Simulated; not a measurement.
All-electron atom: the nitrogen ion N4+ in 1s1.5 2s1 3d0.5 (fractional occupations, a model configuration). Method: non-relativistic Kohn-Sham, r2SCAN, spin-polarised, spherical densities, point nucleus; open shells are filled with parallel spins first; meta-GGA in the generalised Kohn-Sham scheme; computed with a radial shooting solver on a logarithmic mesh with Libxc functionals.

Unscreened Slater integrals over Kohn-Sham orbitals (eV). They are taken over the spin-up orbitals. Empty in this configuration: 2p.

F0(3d,3d): 11.602
F2(3d,3d): 6.0284
F4(3d,3d): 3.9079
F0(3d,2s): 14.485
G2(3d,2s): 3.8093
F0(3d,1s): 15.134
G2(3d,1s): 0.063074
F0(3d,2p): 14.611
F2(3d,2p): 4.5903
G1(3d,2p): 4.3569
G3(3d,2p): 2.5231
F0(2s,2s): 24.667
F0(2s,1s): 34.373
G0(2s,1s): 3.1114
F0(2s,2p): 25.784
G1(2s,2p): 15.256
F0(1s,1s): 115.70
F0(1s,2p): 37.496
G1(1s,2p): 5.8616
F0(2p,2p): 27.486
F2(2p,2p): 13.121

Derived for the open shells (J is the average intra-shell exchange parameter used in DFT+U). 3d: Racah B = F2/49 - 5 F4/441 = 0.07872 eV, C = 35 F4/441 = 0.3101 eV, C/B = 3.94, F4/F2 = 0.648, J = (F2 + F4)/14 = 0.7097 eV.

Cost: the calculation behind this took 0.07 s on one thread (processor not recorded).
